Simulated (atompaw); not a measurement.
**How hard is this V (Z = 23) PAW (atompaw) potential?**

* Element: V
* Generator: atompaw 4.2.0.5
* Type: PAW
* Functional: PBE
* Relativity: scalar-relativistic
* Frozen core: [Ne]
* Valence charge: 13
* Reference configuration: 3s2 3p6 3d3.5 4s1.5 4p0
* Partial waves: 3s (bound); 4s (bound); 3p (bound); 4p (bound, empty); 3d (bound); 3d channel at 2.7 Ry
* Local potential: vpsmatchnc scheme with l = 3 at -0.5 Ry, radius 1.85 bohr
* Core correction: smooth core density matched at 2.10 bohr
* Augmentation charge: besselshape compensation charge, radius 1.70 bohr; PAW radius 2.15 bohr; waves and projectors: bloechl

The pseudo-atom Hamiltonian at the reference potential is diagonalised in spherical Bessel functions j_l(qr) that vanish at 20 bohr, with q² up to the cutoff. All-electron valence levels (Ry): 3s -5.0113, 4s -0.3117, 3p -3.0924, 4p -0.0896, 3d -0.2650.

Task: How do the lowest levels (Ry) of each channel move with the cutoff, and are there ghosts?

Result:

| cutoff (Ry) | s #1 | s #2 | p #1 | p #2 | p #3 | d #1 | d #2 | f #1 | f #2 | Σ f·Δε (mRy) |
| --- | --- | --- | --- | --- | --- | --- | --- | --- | --- | --- |
| 8 | -1.8911 | -0.2127 | -1.2379 | -0.0278 | 0.0711 | 0.0395 | 0.1063 | 0.1049 | 0.2242 | 18581.5 |
| 15 | -3.7775 | -0.2890 | -2.2224 | -0.0609 | 0.0551 | -0.0020 | 0.0686 | 0.1049 | 0.2242 | 8642.3 |
| 21 | -4.5514 | -0.3021 | -2.6302 | -0.0737 | 0.0508 | -0.1060 | 0.0566 | 0.1049 | 0.2242 | 4263.5 |
| 35 | -4.9391 | -0.3099 | -3.0215 | -0.0867 | 0.0470 | -0.2248 | 0.0530 | 0.1049 | 0.2242 | 713.3 |
| 50 | -5.0031 | -0.3115 | -3.0809 | -0.0891 | 0.0464 | -0.2594 | 0.0524 | 0.1049 | 0.2242 | 105.3 |
| 70 | -5.0106 | -0.3117 | -3.0913 | -0.0896 | 0.0462 | -0.2645 | 0.0523 | 0.1049 | 0.2242 | 10.1 |
| 90 | -5.0113 | -0.3117 | -3.0922 | -0.0896 | 0.0462 | -0.2649 | 0.0522 | 0.1049 | 0.2242 | 1.1 |
| 120 | -5.0113 | -0.3117 | -3.0924 | -0.0896 | 0.0462 | -0.2650 | 0.0522 | 0.1049 | 0.2242 | 0.1 |
| 400 | -5.0113 | -0.3117 | -3.0924 | -0.0896 | 0.0462 | -0.2650 | 0.0522 | 0.1049 | 0.2242 | 0.0 |

Result: no extra level below or beside the all-electron valence levels (s, p, d, f tested); 10 mRy is reached at 80 Ry and 1 mRy at 100 Ry.

Run time: the atompaw run behind this needed 7.6 s of wall time on one thread (processor not recorded).
